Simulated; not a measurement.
Reactions of CH$_{6}$AlGaS, SMILES `[CH3][AlH][S][GaH2]`.

Calculated with an electronic-structure code (gas phase, PBE0-D4/def2-TZVP geometries, no zero-point term in ΔE). CBS: MP2 limit from def2 TZ/QZ plus the TZ coupled-cluster correction, frozen cores. This one scheme is used for every species. DFT in def2-TZVPP. Elements past krypton have def2 core potentials. For As, Ga, I, Se outer-core shells are correlated without core-valence functions, which leaves a few kJ/mol of doubt a bond. Scalar relativity is left out up to krypton. One conformer a species, not always the lowest. Close contacts that the SMILES don't draw, and that count in the energies: H···Al 1.94 Å in `B[Se][AlH][CH3]`; O···B 1.68 Å in `BCO`.

```csv
reaction,B2PLYP (kcal/mol),CCSD/CBS(def2) (kcal/mol),CCSD(T)/CBS(def2) (kcal/mol)
`[CH3][AlH][S][GaH2]` + H₂ → `[CH3][AlH2]` + `[SH][GaH2]`,24.3,25.2,26.6
`[CH3][AlH][S][GaH2]` + `N[AsH2]` → `N[AsH][GaH2]` + `[CH3][AlH][SH]`,12.9,13.3,13.4
`[CH3][AlH][S][GaH2]` + `FCS` → `[CH3][AlH][S]CF` + `[SH][GaH2]`,1.5,2.2,2.1
`[CH3][AlH][S][GaH2]` + `[NH2][AlH2]` → `[CH3][AlH][NH][AlH2]` + `[SH][GaH2]`,5.0,6.1,6.2
`[CH3][AlH][S][GaH2]` + HI → `[CH3][AlH][I]` + `[SH][GaH2]`,-9.8,-9.9,-9.5
`[CH3][AlH][S][GaH2]` + `C=[CH][GaH][F]` → `C=[C]([GaH2])[GaH][F]` + `[CH3][AlH][SH]`,24.6,24.3,24.1
`[CH3][AlH][S][GaH2]` + `B[SeH]` → `B[Se][AlH][CH3]` + `[SH][GaH2]`,0.7,-0.1,-1.0
`[CH3][AlH][S][GaH2]` + `BCO` → `BC[O][GaH2]` + `[CH3][AlH][SH]`,7.8,8.6,9.8
`[CH3][AlH][S][GaH2]` + `C[SiH2]O` → `C[SiH2][O][GaH2]` + `[CH3][AlH][SH]`,3.5,4.8,5.1
`[CH3][AlH][S][GaH2]` + `O[SiH2][SiH3]` → `[CH3][AlH][O][SiH2][SiH3]` + `[SH][GaH2]`,-11.7,-10.9,-10.3
```

Largest T1 diagnostic: 0.015, for `BC[O][GaH2]`.

Wall-clock times of runs on species here (2 to 14 atoms): PBE0-D4/def2-TZVPP single point (23 runs), 0.05 to 6.5 s each on 2 to 4 threads; PBE0-D4/def2-TZVP vibrational analysis (20 runs), 0.15 s to 3.6 min each on 2 to 4 threads, plus one NVIDIA H100 GPU for one of the runs. They ran on various AMD EPYC, Arm Neoverse and Intel Xeon processors (where recorded). Some hosts and some GPUs were shared with other jobs. The program was a development build.
